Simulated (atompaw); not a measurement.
## PBE PAW (atompaw) dataset for lithium (Li), non-relativistic all-electron reference.

atompaw 4.2.0.5 was run on this input:

```
Li 3
GGA-PBE loggrid 1500 logderivrange -6 5 276
2 2 0 0 0 0
2 0 0.75
2 1 0.25
0 0 0
v
v
v
1
3.00 2.50 2.10 2.75
n
y
4.85
n
custom rrkj gramschmidtortho sinc
2 0 ultrasoft
0.75
3.00
3.00
3.00
PWSCFOUT
UPFDX 0.0125d0 UPFXMIN -7.d0 UPFZMESH 3.d0
END
```

Command:

```bash
atompaw < Li.input > Li.log
```

Output (summary file):

```
Completed calculations for Li (AE)

 Exchange-correlation type: GGA, Perdew-Burke-Ernzerhof

 Radial integration grid is logarithmic
 r0 =   2.3230853E-03 h =   6.9692560E-03   n =      1500 rmax =   8.0000000E+01

 Non-relativistic calculation

 AEatom converged in  22 iterations
   nz     =   3.00
   delta  =       1.362544211783E-17

 All Electron Orbital energies:
  n  l      occupancy      energy
  1  0      2.0000000E+00 -3.8397601E+00
  2  0      7.5000000E-01 -2.2133820E-01
  2  1      2.5000000E-01 -9.0022212E-02

 Total energy
   Total                    :      -14.86994698877632

 ---
 Completed calculations for Li (SC)

 Exchange-correlation type: GGA, Perdew-Burke-Ernzerhof

 Radial integration grid is logarithmic
 r0 =   2.3230853E-03 h =   6.9692560E-03   n =      1500 rmax =   8.0000000E+01

 Non-relativistic calculation

 SCatom converged in   1 iterations
   nz     =   3.00
   delta  =       4.020496682256E-19

 Valence Electron Orbital energies:
  n  l      occupancy      energy
   1  0      2.0000000E+00 -3.8397601E+00
   2  0      7.5000000E-01 -2.2133820E-01
   2  1      2.5000000E-01 -9.0022212E-02

 Total energy
   Total                    :      -14.86994698905514
   Valence                  :      -14.86994698905511

 PAW parameters:
       lmax =            1
         rc =    3.0004496019213001
        irc =         1029
   rc_shape =    2.5027939010320344
    rc_vloc =    2.1022318955487544
    rc_core =    2.7595387180808513
   Vloc: Non norm-conserving form with l= 2;e=   0.0000E+00
   Projector type: RRKJ pseudization + Gram-Schmidt ortho.
   Sinc^2 compensation charge shape zeroed at   2.5028E+00

 Number of basis functions     4
 No.   n  nodes  l      Energy         Cp coeff         Occ
  1    1    0    0   -0.3839760E+01  0.1000000E+01  0.2000000E+01
  2    2    1    0   -0.2213382E+00  0.8081564E+00  0.7500000E+00
  3    2    0    1   -0.9002221E-01  0.1000000E+01  0.2500000E+00
  4  999    1    1    0.4850000E+01 -0.2896146E+01  0.0000000E+00

 Eigenvalues of overlap operator (in the basis of projectors):
    1        1.51834919E-01
    2        7.02129828E-01
    3        3.64056451E+01
    4        1.01411890E+02

 Orbital leakage outside PAW augmentation regions
   orb  is_core?  %out_of_sphere
   1 0    F           0.01
   2 0    F          66.96
   2 1    F          79.29

 Summary of PAW energies
   Total valence energy     :    -14.86998050893876
   Smooth energy            :      4.89025792167688
   One center               :    -19.76023843061564
   Smooth kinetic           :      9.02000255781535
   Vloc energy              :     -2.45349980554536
   Smooth exch-corr         :     -2.70554131123096
   One-center xc            :     -0.85048224442939
```

The run took about 0.24 s on one core of a shared server CPU.
